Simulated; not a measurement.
All-electron atom: Cd IV in [Kr] 4d9. All-electron calculation, scalar-relativistic Kohn-Sham, r2SCAN, spin-polarised, spherical densities, finite nucleus; open shells are filled with parallel spins first (spin-orbit coupling, left out, can overturn this in heavy ions); meta-GGA in the generalised Kohn-Sham scheme; Fermi nuclear charge, rms radius 4.6087 fm. Program: a radial shooting solver on a logarithmic mesh with Libxc functionals.

Unscreened Slater integrals over Kohn-Sham orbitals (eV). They are taken over the spin-up orbitals.

integral,value
"F0(4d,4d)",20.698
"F2(4d,4d)",10.416
"F4(4d,4d)",6.8482
"F0(4d,4p)",22.791
"F2(4d,4p)",11.406
"G1(4d,4p)",14.426
"G3(4d,4p)",8.8581
"F0(4d,4s)",23.492
"G2(4d,4s)",10.743
"F0(4p,4p)",25.652
"F2(4p,4p)",13.493
"F0(4p,4s)",26.664
"G1(4p,4s)",18.150
"F0(4s,4s)",27.824

Derived for the open shells (J is the average intra-shell exchange parameter used in DFT+U). 4d: Racah B = F2/49 - 5 F4/441 = 0.1349 eV, C = 35 F4/441 = 0.5435 eV, C/B = 4.03, F4/F2 = 0.657, J = (F2 + F4)/14 = 1.233 eV.

Run time: the calculation behind this needed 0.16 s of wall time on one thread (processor not recorded).
